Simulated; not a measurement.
Ideal-gas functions of CH4Br2Si, SMILES `C[SiH](Br)Br` at 400 K and 1 bar, from a frequency run at PBE0-D4/def2-TZVP.

Molar mass 203.94 g/mol, point group Cs (symmetry number 1), electronic degeneracy 1, moments of inertia 148.28, 539.611, 657.173 u Å². Harmonic wavenumbers (cm⁻¹, unscaled): 116, 161, 171, 211, 384, 456, 665, 733, 750, 832, 888, 1276, 1438, 1441, 2258, 3054, 3144, 3153.

Use S(trans) = R[1.5 ln M + 2.5 ln T − 1.1517]; rotational temperatures θ = 24.2544 K / I; S(rot) = R[ln(√π/σ · √(T³/θAθBθC)) + 1.5]; for each mode x = 1.438777 ν̃/T, S = R[x/(eˣ − 1) − ln(1 − e⁻ˣ)] and H = RT x/(eˣ − 1); 1 cm⁻¹ = 0.0119627 kJ/mol; R = 8.31446 J/(mol·K).

Q: By hand: the entropy, in J/(mol·K).

A: Translation 181.3. Rotation: θ = 0.1636, 0.0449, 0.0369 K, giving 126.1. Vibration, mode by mode: 15.64, 12.97, 12.49, 10.80, 6.26, 5.07, 2.80, 2.31, 2.20, 1.74, 1.48, 0.48, 0.29, 0.29, 0.02, 0.00, 0.00, 0.00, in all 74.9. Electronic 0.0. Sum 382.3 J/(mol·K).

Q: By hand: H − E and G − E in kJ/mol, counted from the electronic energy.

A: Zero-point energy ½ × 21131 × 0.0119627 = 126.4; thermal vibration 16.1; translation, rotation and pV give 4 RT = 13.3. H − E = 155.8 kJ/mol, and G − E = 155.8 − 400 × 382.3/1000 = 2.9 kJ/mol.

Vibration gives 20 % of the entropy, 15.6 J/(mol·K) of it from the mode under 150 cm⁻¹: soft modes count most, and the harmonic formula is weakest for them.

Wall-clock times of runs on this molecule (8 atoms): PBE0-D4/def2-TZVP relaxation, 42 s; PBE0-D4/def2-TZVP vibrational analysis, 4.1 min. They ran on 4 threads (processor not recorded). The program was a development build.
